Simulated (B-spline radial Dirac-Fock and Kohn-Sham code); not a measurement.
Photoabsorption cross section of Tc⁴²⁺ by shell

System: technetium as Tc⁴²⁺, configuration 1s1.

Input file task.json (cfg lists n, l and occupation; rrms is the nuclear radius in fm):

```json
{"items": [{
  "Z": 43,
  "q": 42,
  "cfg": [[1, 0, 1]],
  "A": 97,
  "rrms": 4.4112,
  "do": ["binding", "quiet", "photo"],
  "hv": [44.8, 47.9, 60, 797.0, 800, 1486.9, 5414.7, 12000, 13700.0, 15000, 30000, 34200.0, 75000.0, 78200.0, 100000, 192000.0]
}]}
```

Command: `python xray_run.py task.json out`

These are calculated numbers from a radial atomic solver; the model is relativistic photoionisation of the one electron in the potential of the finite nucleus, all multipoles.

Computed thresholds (eV): K 25787.2.

```
photon energy (eV)  total (b)  K (%)
             30000       2130  100.0
             34200       1495  100.0
             75000      163.9  100.0
             78200      145.2  100.0
            100000      70.96  100.0
            192000      10.47  100.0
```

Q: With what power of the photon energy does the total fall between 100000 and 192000 eV?

A: As E^-2.93. The non-relativistic Born limit for an s electron far above threshold is E^-3.5; near threshold and at relativistic energies the fall is slower.
